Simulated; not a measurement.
Values are calculated unless marked as measured or tabulated.
The tennessine anion Ts- inside a hard spherical wall (all orbitals vanish at R), configuration held at [Rn] 5f14 6d10 7s2 7p6 and not refilled when levels cross. Level of theory: scalar-relativistic Kohn-Sham, PBE, spin-polarised, spherical densities, point nucleus (a radial shooting solver on a logarithmic mesh with Libxc functionals). Eigenvalues in eV for spin up, with the zero of energy where the potential of the charges vanishes at infinity; a dash marks a level that is unbound or too diffuse for the functional's potential to be trusted. A positive occupied level is held by the wall or, in an anion where self-interaction has pushed it up, behind a barrier. The pressure on the wall is -dE/dV.

| R (bohr) | E (hartree) | kinetic (hartree) | e(6p) | e(6d) | e(7s) | e(7p) | e(7d, empty) | e(6f, empty) | pressure (GPa) |
|---|---|---|---|---|---|---|---|---|---|
| 12 | -53185.0636 | 76204.572 | -95.952 | -24.157 | -18.439 | 0.045 | 4.938 | 6.551 | 0.00722 |
| 6 | -53184.9473 | 76205.160 | -92.979 | -21.247 | -15.751 | 2.505 | 12.472 | 16.726 | 7.92 |
| 4 | -53183.8820 | 76209.797 | -83.652 | -12.466 | -7.937 | 12.304 | 31.031 | 30.558 | 229 |
| 3.5 | -53182.6857 | 76214.957 | -77.585 | -6.944 | -2.673 | 20.150 | 44.570 | 38.651 | 671 |
| 3 | -53179.8148 | 76227.235 | -67.098 | 2.617 | 7.441 | 35.792 | 69.694 | 52.420 | 2310 |
| 2.5 | -53171.9305 | 76259.577 | -47.626 | 21.447 | 30.458 | 71.396 | 121.46 | 79.175 | 9720 |
| 1.5 | -53044.6738 | 76698.797 | 95.875 | 197.45 | 313.54 | 454.07 | 580.25 | 315.83 | 420000 |

Cost: 7 timed runs behind this took 0.49 to 0.53 s of wall time each (median 0.49 s), on one thread (processor not recorded).
